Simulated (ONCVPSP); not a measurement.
## How hard is this osmium (Os) ONCV potential?

```json
{
 "Element": "osmium",
 "Generator": "ONCVPSP 4.0.1",
 "Type": "optimised norm-conserving Vanderbilt (ONCV)",
 "Functional": "PBE",
 "Relativity": "non-relativistic",
 "Frozen core": "[Kr] 4d10 4f14 5s2",
 "Valence charge": "14",
 "Reference configuration": "5p6 5d6 6s2",
 "Partial waves": "6s: rc 2.15 bohr, ncon 3, nbas 7, qcut 2.4 1/bohr, 1 projector; 5p: rc 1.85 bohr, ncon 4, nbas 8, qcut 8.7 1/bohr, 2 projectors, debl 3.4 Ha; 5d: rc 1.90 bohr, ncon 3, nbas 7, qcut 7.3 1/bohr, 2 projectors, debl 0.7 Ha",
 "Local potential": "polynomial inside 1.40 bohr (lpopt 5, dvloc0 0 Ha)",
 "Core correction": "Teter function fitted to the true core (icmod 2), fcfact 0.45"
}
```

**Question.** For each optimised wave give the share of its norm inside rc, the residual kinetic energy above qcut (Ha) and the cutoffs (Ha) for errors of 10, 1, 0.1 and 0.01 mHa per electron.

**Answer.**

```
         wave  norm inside rc  residual KE  10 mHa  1 mHa  0.1 mHa  0.01 mHa
           6s           0.137      1.4e-03     1.8    4.4     29.5      41.4
           5p           0.924      2.5e-08     9.0   19.4     25.3      29.5
p projector 2           0.121      1.8e-07     9.0   21.5     27.6      32.1
           5d           0.659      2.2e-07    13.1   17.0     20.3      22.9
d projector 2           0.110      9.0e-08    11.1   15.3     19.0      22.0
```

The occupied waves need 19 Ha and 30 Ha for 1 and 0.1 mHa. Note: ghosts flagged at negative energy: s at -162.2 eV; GHOST(+) flagged for s at 22.0 eV. A true bound ghost makes a file unfit for plane-wave use. 3 of 4 tests not solved or not reliable.

The ONCVPSP run behind this took 2.6 s of wall time on one thread (processor not recorded).
